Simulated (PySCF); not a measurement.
## A survey of 19F NMR shifts

[PySCF 2.14.0 with density-fitted response routines: GFN2-xTB structure; NMR shieldings at PBE0/pcSseg-1/GIAO; relativity neglected; one computed conformer; equivalent nuclei averaged; isolated molecule]

Shieldings were converted by a linear fit to measured shifts: 19F (scatter 6.0 ppm rms, 7.0 ppm with the 5 outliers that the fit left out vs CFCl3, solution or neat liquid, with a term for F on sp3 carbon). Occasional misses reach two or three times the rms, and more in compound classes unlike the fitted ones.

Task: Give the 19F shifts of `F/C=C(\F)CF`, `Cc1c(F)[pH]c2ccccc12`, `C=C[C@H](F)[SiH3]`, `CC[P@](=O)(O)C(F)(F)C(F)(F)F`.

Result: 
```json
{"compound": "[F:1]/[CH:2]=[C:3](\\[F:4])[CH2:5][F:6]", "environment": "F4: vinylic fluorine", "δ (ppm)": "-156.3"}
{"compound": "[F:1]/[CH:2]=[C:3](\\[F:4])[CH2:5][F:6]", "environment": "F1: vinylic fluorine", "δ (ppm)": "-166.8"}
{"compound": "[F:1]/[CH:2]=[C:3](\\[F:4])[CH2:5][F:6]", "environment": "F6: fluorine on an sp3 carbon", "δ (ppm)": "-243.1"}
{"compound": "Cc1c(F)[pH]c2ccccc12", "environment": "fluorine on an unsaturated ring", "δ (ppm)": "-127.5"}
{"compound": "C=C[C@H](F)[SiH3]", "environment": "fluorine on an sp3 carbon", "δ (ppm)": "-216.0"}
{"compound": "[CH3:1][CH2:2][P@:3](=[O:4])([OH:5])[C:6]([F:7])([F:8])[C:9]([F:10])([F:11])[F:12]", "environment": "F10/11/12: fluorine of a CF3 group (×3)", "δ (ppm)": "-76.6"}
{"compound": "[CH3:1][CH2:2][P@:3](=[O:4])([OH:5])[C:6]([F:7])([F:8])[C:9]([F:10])([F:11])[F:12]", "environment": "F7: fluorine of a CF2 group", "δ (ppm)": "-128.7"}
{"compound": "[CH3:1][CH2:2][P@:3](=[O:4])([OH:5])[C:6]([F:7])([F:8])[C:9]([F:10])([F:11])[F:12]", "environment": "F8: fluorine of a CF2 group", "δ (ppm)": "-132.0"}
```

Cost: 4 timed runs behind this (PBE0/pcSseg-1 NMR shielding; inputs of 9 to 19 atoms) took 6.1 s to 2 min of wall time each, on one thread of AMD EPYC 9R45 or Arm Neoverse N1. The hosts were shared with other jobs.
